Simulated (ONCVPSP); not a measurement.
What one change does to a pseudopotential (Pu, ONCV)

```json
{"Element": "Pu (Z = 94)", "Generator": "ONCVPSP 4.0.1", "Type": "optimised norm-conserving Vanderbilt (ONCV)", "Functional": "PBEsol", "Relativity": "scalar-relativistic", "Frozen core": "[Xe] 4f14 5d10", "Valence charge": "16", "Reference configuration": "5f6 6s2 6p6 7s1 (charge +1)", "Partial waves": "6s+7s: rc 2.05 bohr, ncon 3, nbas 6, qcut 4.8 1/bohr, 2 projectors; 6p: rc 2.15 bohr, ncon 4, nbas 8, qcut 6.6 1/bohr, 2 projectors, debl 3.2 Ha; d scattering state at 0.1 Ha: rc 2.25 bohr, ncon 4, nbas 8, qcut 5 1/bohr, 2 projectors, debl 2.7 Ha; 5f: rc 1.40 bohr, ncon 3, nbas 8, qcut 14.1 1/bohr, 2 projectors, debl 1.4 Ha", "Local potential": "polynomial inside 0.95 bohr (lpopt 5, dvloc0 0 Ha)", "Core correction": "Teter function, parameters optimised by the program"}
```

In the d channel the program set the typed energies aside and used 0.050, 2.750 Ha.

All-electron outer shells of the reference configuration (PBEsol, scalar-relativistic, ld1.x):

```tsv
shell	level (eV)	outermost node (bohr)	outermost maximum (bohr)
6s	-55.30	0.75	1.29
6p	-28.64	0.85	1.56
7s	-8.93	1.69	3.30
5f	-8.15	0.42	0.99
```

Change: s: qcut 6.3.

Cutoffs: the cutoffs (Ha) at which the residual kinetic energy of the hardest occupied pseudo-wave falls to 1 and 0.1 mHa per electron; they do not see the model core or the augmentation charge, which bear on the density cutoff. Errors are all-electron minus pseudo energies relative to the spin-unpolarised reference configuration.

Q: Predict the effect on cutoff, ghosts and configuration errors.

A: The potential gets neither clearly harder nor softer (61 Ha and 70 Ha → 61 Ha and 70 Ha); both files keep a bound ghost (p, s); of the 4 tests that both files solve, the error grows in 0 and shrinks in 1 by more than 15 % and 0.3 meV (median size 7.4 → 6.3 meV); the range in which the s phases agree widens (upper end 3.1 → 4.8).

| quantity | base | changed |
| --- | --- | --- |
| cutoff, loose | 61 Ha | 61 Ha |
| cutoff, tight | 70 Ha | 70 Ha |
| loose cutoff by channel | s 9.4 Ha, p 14 Ha, f 61 Ha | s 14 Ha, p 14 Ha, f 61 Ha |
| bound ghosts | s, p | s, p |
| GHOST(+) flags under 300 eV | d at 4.7 eV, s at 103.3 eV | d at 4.7 eV, s at 150.5 eV |
| error for 5f6 6s2 6p6 7s2, meV [ΔE -6.36 eV] | +4.9 | +4.5 |
| error for 5f6 6s2 6p6 7s0, meV [ΔE 11.65 eV] | -7.8 | -8.1 |
| error for 5f5 6s2 6p6 7s0, meV [ΔE 33.34 eV] | -7.1 | -4.2 |
| error for 5f6 6s2 6p5 7s2, meV [ΔE 20.57 eV] | -59 | -53 |
| s: phases at 2.09 bohr within 0.05 rad from the reference energy up to (Ha; the scan ends near 5) | 3.1 | 4.8 |
| p: phases at 2.19 bohr within 0.05 rad from the reference energy up to (Ha; the scan ends near 5) | to the end of the scan | to the end of the scan |
| d: phases at 2.28 bohr within 0.05 rad from the reference energy up to (Ha; the scan ends near 5) | to the end of the scan | to the end of the scan |
| f: phases at 1.42 bohr within 0.05 rad from the reference energy up to (Ha; the scan ends near 5) | to the end of the scan | to the end of the scan |
| rms error of d²Exc/dni dnj with the model core, mHa | 0.95 | 0.50 |

 A true bound ghost makes a file unfit for plane-wave use even where its test errors are small: the radial tests pick states by their node count and pass the ghost by.

The phases are scanned on a grid, which can step over a narrow ghost, so a range of agreement may be shorter than given.

Time and hardware: two timed runs behind this took 13 s of wall time each, on one thread (processor not recorded).
